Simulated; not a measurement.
Reaction (redistribution): `C[Se][AlH][OH]` + `O[SiH2]SBF` → `[OH][AlH][S]BF` + `C[Se][SiH2]O`

Program: an electronic-structure code. Geometries: PBE0-D4/def2-TZVP. ΔE: electronic, gas phase. CCSD(T)/CBS adds triple-zeta CCSD(T) − MP2 to the extrapolated MP2 energy (def2 sets, frozen cores). DFT in def2-TZVPP. B3LYP here is the variant with VWN-RPA as its local correlation; programs differ in this. For Se outer-core shells are correlated without core-valence functions, which leaves a few kJ/mol of doubt a bond. Scalar relativity is left out up to krypton. Each species was taken in one conformer, which may not be the lowest. Close contacts that the SMILES don't draw, and that count in the energies: F···Al 2.04 Å in `[OH][AlH][S]BF`.

`C[Se][AlH][OH]`:

Z-matrix (Å, degrees):
```
C
Se 1 1.966
H 1 1.089 2 110.8
H 1 1.088 2 108.2 3 120.3
H 1 1.087 2 108.2 3 -120.3
Al 2 2.306 1 96.9 3 -0.7
O 6 1.691 2 121.5 1 -179.8
H 6 1.576 2 119.8 1 0.2
H 7 0.955 6 125.1 2 0.1
```

`O[SiH2]SBF`:

Z-matrix (Å, degrees):
```
Si
S 1 2.149
O 1 1.639 2 112.7
H 1 1.483 2 103.8 3 -121.7
H 1 1.476 2 110.5 3 117.8
B 2 1.803 1 97.7 3 -72.3
H 3 0.959 1 118.2 2 -56.5
F 6 1.321 2 118.2 1 177.6
H 6 1.195 2 122.9 1 -3.0
```

`[OH][AlH][S]BF`:

Cartesian coordinates in Å:
```
O -1.805 0.864 0.707
Al -0.886 -0.439 0.149
S 0.365 -0.133 -1.732
B 1.560 -0.057 -0.459
F 1.014 -0.187 0.836
H -1.722 1.764 0.400
H -1.263 -1.894 0.593
H 2.737 0.083 -0.495
```

`C[Se][SiH2]O`:

Z-matrix (Å, degrees):
```
C
Se 1 1.959
H 1 1.088 2 109.8
H 1 1.088 2 110.2 3 -122.4
H 1 1.088 2 106.5 3 118.7
Si 2 2.251 1 96.6 3 59.9
O 6 1.649 2 110.4 1 -62.2
H 6 1.484 2 105.3 1 176.8
H 6 1.490 2 111.0 1 57.4
H 7 0.958 6 116.6 2 140.6
```

(1) Is it downhill or uphill in electronic energy at CCSD(T)/CBS, and by how much? (An estimate is asked.)

(2) What do these levels give: r2SCAN-D4, PBE0-D4, ωB97X-V, ωB97M-V, PBE0, B3LYP, HF/def2-TZVPP, MP2/def2-TZVPP, CCSD/def2-TZVPP, CCSD(T)/def2-TZVPP, HF/CBS(def2), MP2/CBS(def2)? (Estimate.)

Largest T1 diagnostic among the species: 0.014.

Results:

(1) The calculation gave: Downhill: ΔE = -2.7 kcal/mol.

(2) Computed: r2SCAN-D4 -2.3, PBE0-D4 -1.4, ωB97X-V -2.1, ωB97M-V -2.6, PBE0 -1.0, B3LYP -0.1, HF/def2-TZVPP 1.7, MP2/def2-TZVPP -2.6, CCSD/def2-TZVPP -1.7, CCSD(T)/def2-TZVPP -2.2, HF/CBS(def2) 1.4, MP2/CBS(def2) -3.1 kcal/mol.

In def2-TZVPP, CCSD(T) changes the Hartree–Fock value by −4.0 kcal/mol (the triples alone add −0.5 kcal/mol) and MP2 changes it by −4.3 kcal/mol. The D4 term adds −0.7 kcal/mol with B3LYP and −0.4 kcal/mol with PBE0; it sums over pairs of atoms, weighted by their polarisabilities, and B3LYP, whose exchange is more repulsive, gets the larger term.

Wall times of runs on species here (8 to 10 atoms): PBE0-D4/def2-TZVPP single point (4 runs), 1.6 to 4.5 s each on 2 to 4 threads; r2SCAN-D4/def2-TZVPP single point (4 runs), 2.2 to 8 s each on 2 to 4 threads; wB97M-V/def2-TZVPP single point (4 runs), 5.5 to 18 s each on 2 to 4 threads; B97M-V/def2-TZVPP single point, 16 s on 2 threads; CCSD(T)/def2-TZVPP single point (4 runs), 30 s to 2.4 min each on 2 to 4 threads; PBE0-D4/def2-TZVP vibrational analysis, 2.9 min on 2 threads. They ran on various Arm Neoverse and Intel Xeon processors. The hosts were shared with other jobs. The program was a development build.
